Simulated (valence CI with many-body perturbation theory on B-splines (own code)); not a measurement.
**Forbidden lines of Lr⁹⁰⁺**

Computed by configuration interaction combined with many-body perturbation theory (CI+MBPT): three valence electrons over a frozen Dirac-Fock core [Ne], a basis of 11 s, 11 p, 9 d, 7 f, 5 g, 2 h, 1 i functions for each j, with the one-electron correlation potential Σ1, the two-electron term Σ2, the three-electron term Σ3, Breit, model QED; selected CI, second order for the rest (own B-spline code, finite nucleus).

The last digits are not significant, and no measured levels were compared; by estimate large intervals hold to a few tenths of a per cent, small ones and those within an open d or f shell to about a per cent.

Lines 1 to 14 of 14 in falling wavelength, among levels below 42905 × 10³ cm⁻¹, chosen from the decays that carry over 1 % of a level's rate. Wavelengths and rates use the calculated energies. Electric multipoles are in the length gauge, E1 and E2 with the static RPA response of the core. Weak lines are less certain than strong ones. Lines between different terms over intervals too small for the method are left out, as are lines whose strength nearly cancels.

Levels are named by their leading jj configuration (3d3/2^4 stands for four electrons in 3d with j = 3/2), which in mixed levels can hold well under half, so a name can repeat and another be missing. Letters in brackets count levels of one name in rising energy.

```tsv
λ vac (nm)	Upper	Lower	Type	A (s⁻¹)	Branch %
0.6722	(3s 3p3/2 3d5/2) J=9/2	(3s 3p1/2 3d5/2) J=7/2	M1	2.82e+10	86.3
0.6722	(3s 3p3/2 3d5/2) J=9/2	(3s 3p1/2 3d5/2) J=7/2	E2	1.30e+09	4.0
0.6705	(3s 3p1/2 3p3/2) J=3/2 [a]	(3s 3p1/2^2) J=1/2	M1	2.95e+10	6.3
0.6633	(3s 3p3/2 3d5/2) J=9/2	(3s 3p1/2 3d5/2) J=5/2 [a]	E2	2.49e+09	7.6
0.6601	(3s 3p1/2 3p3/2) J=5/2	(3s 3p1/2^2) J=1/2	E2	3.36e+09	8.1
0.6525	(3s^2 3p3/2) J=3/2	(3s^2 3p1/2) J=1/2	M1	2.84e+10	47.4
0.6525	(3s^2 3p3/2) J=3/2	(3s^2 3p1/2) J=1/2	E2	4.16e+09	7.0
0.5036	(3s 3p1/2 3d3/2) J=3/2 [a]	(3s^2 3p1/2) J=1/2	E2	2.53e+09	2.1
0.4972	(3s 3p1/2 3d3/2) J=5/2	(3s^2 3p1/2) J=1/2	E2	9.92e+09	13.9
0.4918	(3p1/2^2 3d3/2) J=3/2	(3s 3p1/2^2) J=1/2	E2	1.55e+10	4.5
0.4262	(3s 3p1/2 3d5/2) J=5/2 [b]	(3s^2 3p1/2) J=1/2	E2	3.61e+10	2.2
0.4256	(3s 3p1/2 3d5/2) J=3/2	(3s^2 3p1/2) J=1/2	E2	3.94e+10	1.2
0.4242	(3p1/2^2 3d5/2) J=5/2	(3s 3p1/2^2) J=1/2	E2	3.11e+10	1.8
0.4239	(3s 3p3/2 3d5/2) J=1/2	(3s^2 3p3/2) J=3/2	E2	3.95e+10	1.0
```

The calculation behind this took 1.7 min on one thread of Arm Neoverse V1. The host was shared with other jobs.
